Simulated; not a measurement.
Q: These are the eigenvalues of the occupied orbitals of an atom or ion with whole-number occupations (eV). All-electron calculation, non-relativistic Kohn-Sham, LB94 model potential, spin-polarised, spherical densities, point nucleus. Program: a radial shooting solver on a logarithmic mesh with Libxc functionals.

1s up: -118428.4
1s down: -118428.3
2s up: -21832.01
2s down: -21831.80
2p up: -21223.84
2p down: -21223.48
3s up: -6485.292
3s down: -6485.056
3p up: -6181.104
3p down: -6180.832
3d up: -5612.041
3d down: -5611.821
4s down: -2501.655
4s up: -2501.654
4p down: -2356.361
4p up: -2356.353
4d down: -2084.877
4d up: -2084.840
4f up: -1707.824
4f down: -1707.824
5s up: -1298.616
5s down: -1298.595
5p up: -1232.709

Which element is it, and in what charge state? The configuration may be excited. Open shells, if any, are filled with parallel spins first.

A: Z = 99, einsteinium, charge +36: Es36+ in [Kr] 4d10 4f14 5s2 5p1. The list shows which subshells hold electrons but not how many an open one holds; the 1s level, -4352.2 hartree, gives Z - s = 93.3 by -(Z - s)^2/2, which with screening narrows Z to a few neighbours, and the depths of the outer levels then fix element, charge and occupations together.

The calculation behind this took 0.25 s on one thread (processor not recorded).
